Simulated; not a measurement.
Reactions of CH₄GaNO, SMILES `N=[CH][GaH][OH]`.

Gas-phase electronic energies from the program, PBE0-D4/def2-TZVP geometries. CBS: MP2 limit from def2 TZ/QZ plus the TZ coupled-cluster correction, frozen cores. This one scheme is used for every species. Functionals use def2-TZVPP. For Br, Ga outer-core shells are correlated without core-valence functions, which leaves a few kJ/mol of doubt a bond. Scalar relativity is left out up to krypton. Each species was taken in one conformer, which may not be the lowest.

| reaction | B2PLYP (kJ/mol) | CCSD/CBS(def2) (kJ/mol) | CCSD(T)/CBS(def2) (kJ/mol) |
| --- | --- | --- | --- |
| `N=[CH][GaH][OH]` + HBr → `[OH][GaH][Br]` + `C=N` | -160 | -160 | -156 |
| `N=[CH][GaH][OH]` + `C[SiH3]` → `[OH][GaH][CH2][SiH3]` + `C=N` | -17 | -25 | -25 |
| `N=[CH][GaH][OH]` + `O[SiH3]` → `O[SiH2][GaH][OH]` + `C=N` | -32 | -33 | -33 |
| `N=[CH][GaH][OH]` + `BO` → `BOC=N` + `[OH][GaH2]` | 10 | 16 | 18 |
| `N=[CH][GaH][OH]` + `F[SiH](F)F` → `[OH][GaH][Si](F)(F)F` + `C=N` | -21 | -20 | -19 |
| `N=[CH][GaH][OH]` + H₂S → `N=CS` + `[OH][GaH2]` | -5 | 5 | 3 |

Largest T1 diagnostic: 0.015, for `[OH][GaH2]`.

Wall-clock times of runs on species here: PBE0-D4/def2-TZVP vibrational analysis (13 runs), 2.9 s to 5.5 min each. They ran on 2 to 4 threads of various AMD EPYC and Arm Neoverse processors (where recorded), plus one NVIDIA H100 GPU for one of the runs. Some shared hosts and GPUs; development build.
